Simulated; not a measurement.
The nobelium ion No10+ is in [Hg] 5f7 6p5. Method: scalar-relativistic Kohn-Sham, r2SCAN, spin-polarised, spherical densities, finite nucleus; meta-GGA in the generalised Kohn-Sham scheme; Fermi nuclear charge, rms radius of each element as measured or else 0.836 A^(1/3) + 0.57 fm; computed with a radial shooting solver on a logarithmic mesh with Libxc functionals. Open shells are filled with parallel spins first. One electron is removed from 6s, 5d, 6p, 5f in turn, with full relaxation. Which removal costs least, and what does each cost?

Answer. 6p 178.50 eV; 5f 191.65 eV; 6s 229.54 eV; 5d 337.07 eV. The 6p electron leaves first.

Timing: 5 timed runs behind this took 0.27 to 0.29 s of wall time each (median 0.27 s), on one thread (processor not recorded).
